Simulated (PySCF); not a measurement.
Isomers of C6H11FO2, one GFN2-xTB conformer each. Single-point energies are computed at PBE0/pcSseg-1 (PySCF, gas phase, no added dispersion term), electronic only.

Question: Rank them by PBE0/pcSseg-1 energy, lowest first (kJ/mol).
A. `[CH3:1][O:2][CH2:3]/[C:4](=[CH:5]\[CH2:6][F:7])[O:8][CH3:9]` with C1–O2–C3–C4 -179°, O2–C3–C4–C5 55°, C4–C5–C6–F7 152°, C3–C4–O8–C9 -179°
B. `[CH3:1][C:2]([CH3:3])([CH2:4][F:5])[CH2:6][O:7][CH:8]=[O:9]` with C1–C2–C4–F5 -178°, C1–C2–C6–O7 -57°, C2–C6–O7–C8 110°, C6–O7–C8–O9 0°
C. `[CH3:1][O:2][CH2:3][C:4]([CH3:5])([CH3:6])[C:7](=[O:8])[F:9]` with C1–O2–C3–C4 179°, O2–C3–C4–C5 -62°, C3–C4–C7–O8 -125°

Answer: B (0.0), C (12.2), A (190.4).

As drawn, the lowest has a C=O bond, a C(=O)–O unit and a quaternary carbon, which the highest lacks; the highest has a C=C bond outside aromatic rings, which the lowest lacks. GFN2-xTB itself gives, in the same order: 0.0, 33.6, 130.9. Both levels put the same isomer lowest; measured from each level's own lowest isomer, the values differ by up to 59.5 kJ/mol (COC/C(=C\CF)OC: 130.9 against 190.4).

Question: Which frontier levels, dipoles and rotational constants go with these structures?

Answer: 
```json
{"SMILES": "CC(C)(CF)COC=O", "HOMO (eV, PBE0/pcSseg-1)": "-8.35", "LUMO (eV)": "0.14", "dipole (D)": "1.60", "A, B, C (MHz)": "2657, 1027, 901.4"}
{"SMILES": "COCC(C)(C)C(=O)F", "HOMO (eV, PBE0/pcSseg-1)": "-7.81", "LUMO (eV)": "-0.42", "dipole (D)": "3.12", "A, B, C (MHz)": "2634, 1005, 921.5"}
{"SMILES": "COC/C(=C\\CF)OC", "HOMO (eV, PBE0/pcSseg-1)": "-6.56", "LUMO (eV)": "0.53", "dipole (D)": "2.21", "A, B, C (MHz)": "1427, 1256, 699.1"}
```

Question: As an exercise, what shares would exp(−E/RT) give at 500 K from these electronic energies alone (no entropy, no degeneracies)?

Answer: RT = 4.157 kJ/mol: CC(C)(CF)COC=O 94.9 %, COCC(C)(C)C(=O)F 5.1 %, COC/C(=C\CF)OC under 0.1 %.

Timing: 3 timed runs behind this (PBE0/pcSseg-1 NMR shielding; inputs of 20 atoms) took 29 s to 1.7 min of wall time each, on one thread of Arm Neoverse N1 (where recorded). Some hosts were shared with other jobs, which can slow a run.
